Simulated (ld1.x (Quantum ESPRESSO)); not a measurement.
# Building the RRKJ potential for lawrencium (LDA (PZ), non-relativistic).

```
Element                 : lawrencium
Generator               : ld1.x (Quantum ESPRESSO) 7.5
Type                    : norm-conserving RRKJ (Kleinman–Bylander form)
Functional              : LDA (PZ)
Relativity              : non-relativistic
Frozen core             : [Xe] 4f14 5d10 5f14
Valence charge          : 11
Reference configuration : 6s2 6p6 6d1 7s0.5 7p0 (charge +1.5)
Partial waves           : 6s (bound): rc 1.50 bohr; 6d (bound): rc 2.25 bohr; 6p (bound): rc 2.70 bohr
Local potential         : the p channel
Core correction         : a·sin(br)/r model core, default radius (core density twice the valence density)
rho0                    : 0.005
```

Occupied shells without a wave of their own: 7s. They enter only through the test configuration that unscreens the potential, and ld1.x also counts them in the model core charge.

All-electron outer shells of the reference configuration (LDA (PZ), non-relativistic, ld1.x):

```csv
shell,level (eV),outermost node (bohr),outermost maximum (bohr)
6s,-54.53,0.74,1.30
6p,-36.69,0.77,1.42
5f,-32.40,0.34,0.73
6d,-12.43,0.86,1.92
7s,-11.50,1.72,3.33
7p,-8.17,1.96,3.97
```

Task: Does the generator finish with these settings?

Result: No. ld1.x (Quantum ESPRESSO) 7.5 stopped with "run_pseudo: Errors in PS-KS equation": the pseudo-atom solver did not find the valence states with the expected number of nodes, which is the usual sign of a ghost state. Before that it printed "Warning: n=2, l=0 expected 1 nodes, found 2".

The calculation behind this lasted 0.28 s of wall time on one thread (processor not recorded).
